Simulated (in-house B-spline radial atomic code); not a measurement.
Successive ionisation energies of curium; each step leads to the configuration of the next row (after the last: [Rn] 5f5). Dirac energy differences include first-order Breit, QED and recoil terms. NIST's values go from ground level to ground level; the uncertainty of those that are theory runs from under 0.1 % in few-electron ions to several per cent in heavy many-electron ones. Computed with an all-electron radial atomic-structure program (B-spline basis): Dirac-Hartree-Fock, average of the configuration, finite nuclei.

Some pairs differ by more than the removed electron.

```
 ion     configuration  ionisation energy (eV)  tabulated value (eV)    tabulated kind  computed minus tabulated (eV)  highest orbital  largest mean radius (bohr)
  Cm  [Rn] 5f7 6d1 7s2                    4.34              5.992241          measured                          -1.65            6d5/2                      4.0816
 Cm+      [Rn] 5f7 7s2                   10.53                  12.4    semi-empirical                          -1.87            7s1/2                      3.6475
Cm2+          [Rn] 5f8                       ?                     ?    semi-empirical                              ?                ?                           ?
Cm3+          [Rn] 5f7                       ?                     ?    semi-empirical                              ?                ?                           ?
Cm4+          [Rn] 5f6                   51.33                    51  tabulated theory                           0.33            5f7/2                      1.6636
```

Problem. Fill in the row of Cm2+.

Solution. ionisation energy (eV): 20.10; tabulated value (eV): 20.1; computed minus tabulated (eV): 0.00; highest orbital: 5f7/2; largest mean radius (bohr): 1.7752.

Problem. Fill in the row of Cm3+.

Solution. ionisation energy (eV): 35.05; tabulated value (eV): 37.7; computed minus tabulated (eV): -2.65; highest orbital: 5f7/2; largest mean radius (bohr): 1.7176.

Problem. Where is the largest jump?

Solution. From Cm to Cm+, by a factor of 2.42 (4.3433 to 10.53 eV); the highest orbital goes from 6d5/2 to 7s1/2.

Where a p, d or f electron is removed, the computed value is a mean over both j, so it misses the tabulated one by a part of the spin-orbit splitting; averaging over terms and missing correlation add to the gap, relatively most at low charge.

Time and hardware: 6 timed runs behind this took 1.8 to 2.5 s of wall time each (median 2.3 s), on one thread (processor not recorded).
